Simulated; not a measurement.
Task: Coulomb parameter of the 6d shell of neutral rutherfordium in the model configuration [Rn] 5f14 6d0.5 7s2 7p1.5, as a second difference U = [E(n + 0.25) + E(n - 0.25) - 2 E(n)] / (0.25)^2 with all orbitals relaxed. "Bare": the charge of the atom changes with n. "Screened": the 7p shell takes up the change at fixed total charge, which measures U(6d,6d) + U(7p,7p) - 2 U(6d,7p). Method: scalar-relativistic Kohn-Sham, r2SCAN, spin-unpolarised, spherical densities, finite nucleus; meta-GGA in the generalised Kohn-Sham scheme; Fermi nuclear charge, rms radius 5.95 fm (estimated from 0.836 A^(1/3) + 0.57 fm); computed with a radial shooting solver on a logarithmic mesh with Libxc functionals. Estimate both.

Result: U(bare) = 6.899 eV, U(screened by 7p) = 1.105 eV, against the Slater integral F0(6d,6d) = 9.971 eV with frozen orbitals. The step up makes a negative ion, whose loosely bound charge lowers the bare value.

Cost: 5 timed runs behind this took 0.18 to 0.19 s of wall time each (median 0.19 s), on one thread (processor not recorded).
